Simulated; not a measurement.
`[GeH3][C]1=N[SiH2]1` → C• + Ge• + 5 H• + N• + Si•  (atomization)

Gas-phase electronic energies from the program, PBE0-D4/def2-TZVP geometries. CCSD(T)/CBS is the MP2 limit (def2-TZVPP, def2-QZVPP) plus CCSD(T) − MP2 in def2-TZVPP, frozen cores. This one scheme is used for every species, atoms too. DFT in def2-TZVPP. Open shells (•) are unrestricted, without spin–orbit coupling. Spin–orbit coupling would lower the free atoms: a little for C, Si; clearly for Ge. Bonds to Ge are less sure, by a few kJ/mol each and by 10 to 20 or more in all where they break to atoms, as the def2 sets lack core-valence functions. Scalar relativity is left out up to krypton.

```json
{"level": "r2SCAN-D4", "ΔE (kJ/mol)": "2864.4"}
{"level": "CCSD/CBS(def2)", "ΔE (kJ/mol)": "2806.2"}
```

Task: What does CCSD(T)/CBS give? (Best estimate.)

Result: Computed: +2864.8 kJ/mol. The listed levels differ from it by -0.4, -58.6 kJ/mol.

Largest T1 diagnostic among the species: 0.015.

From BLYP to BHLYP (50 % exact exchange), in def2-TZVPP and without D4, ΔE moves by −82.5 kJ/mol: exact exchange takes away binding that semilocal exchange gives to molecules. At CCSD(T), def2-SVP lies −211.0 kJ/mol from the extrapolated value and def2-TZVPP −80.2 kJ/mol: correlation converges slowly with the basis, and small sets miss more of it in the bonded molecule than in its fragments.

For atomizations the MP2-based limit and the directly extrapolated one differ by several kJ/mol either way, and by 10 to 25 for some Ge, Se and Sn compounds, so smaller differences from it don't rank the levels.

Wall-clock times of runs on species here (9 atoms): PBE0-D4/def2-TZVPP single point, 4 s; r2SCAN-D4/def2-TZVPP single point, 4.7 s; CCSD(T)/def2-SVP single point, 7 s; PBE0-D4/def2-TZVP relaxation, 44 s; CCSD(T)/def2-TZVPP single point, 91 s; PBE0-D4/def2-TZVP vibrational analysis, 2.6 min. They ran on 4 threads (processor not recorded). The program was a development build.
